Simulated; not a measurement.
Ionisation ladder of seaborgium, from Sg I to Sg VI. Each ion is in the ground configuration listed by NIST, and IE = E(next ion) - E(this ion). Calculated with a radial shooting solver on a logarithmic mesh with Libxc functionals: Dirac Kohn-Sham, PBE, spin-unpolarised, spherical densities, finite nucleus; open shells are shared between the two j in proportion to 2j + 1; Fermi nuclear charge, rms radius 5.97 fm (estimated from 0.836 A^(1/3) + 0.57 fm).

Sg I: configuration [Rn] 5f14 6d4 7s2; IE, Delta-SCF (eV) 7.676; -e(HOMO) (eV) 3.205; HOMO 6d5/2; <r> HOMO (bohr) 2.47; IE, NIST (eV) 7.8; kind semi-emp.; error (eV) -0.124
Sg II: configuration [Rn] 5f14 6d3 7s2; IE, Delta-SCF (eV) 17.913; -e(HOMO) (eV) 11.232; HOMO 6d5/2; <r> HOMO (bohr) 2.23; IE, NIST (eV) 17.1; kind semi-emp.; error (eV) +0.813
Sg III: configuration [Rn] 5f14 6d3 7s1; IE, Delta-SCF (eV) 25.706; -e(HOMO) (eV) 19.449; HOMO 6d5/2; <r> HOMO (bohr) 2.12; IE, NIST (eV) 25.8; kind semi-emp.; error (eV) -0.094
Sg IV: configuration [Rn] 5f14 6d3; IE, Delta-SCF (eV) 34.504; -e(HOMO) (eV) 28.312; HOMO 6d5/2; <r> HOMO (bohr) 2.03; IE, NIST (eV) 35.5; kind semi-emp.; error (eV) -0.996
Sg V: configuration [Rn] 5f14 6d2; IE, Delta-SCF (eV) 45.912; -e(HOMO) (eV) 39.231; HOMO 6d5/2; <r> HOMO (bohr) 1.93; IE, NIST (eV) 47.2; kind semi-emp.; error (eV) -1.288
Sg VI: configuration [Rn] 5f14 6d1; IE, Delta-SCF (eV) 58.020; -e(HOMO) (eV) 50.914; HOMO 6d5/2; <r> HOMO (bohr) 1.85; IE, NIST (eV) 59.3; kind semi-emp.; error (eV) -1.280

Reference values: NIST Atomic Spectra Database (exp. = measured, semi-emp. = semi-empirical, theory = theoretical value adopted there). The ionisation energy per charge of the ion left behind rises most, in proportion, at Sg II ([Rn] 5f14 6d3 7s2), from 7.676 to 8.956 eV. Against the entries that are not theoretical the mean signed error is -0.8 % and the largest +4.8 %. Spin polarisation and multiplet splitting are left out, so open shells lie too high by an amount that depends on their filling. Sharing an open shell by 2j + 1 raises it above the true ground level by a part of the spin-orbit splitting, which enters the differences from NIST.

Beside tabulated values, note that spin-unpolarised runs miss the spin-polarisation part of the exchange energy of open shells.

Time and hardware: 7 timed runs behind this took 0.18 to 2.8 s of wall time each (median 0.2 s), on one thread (processor not recorded).
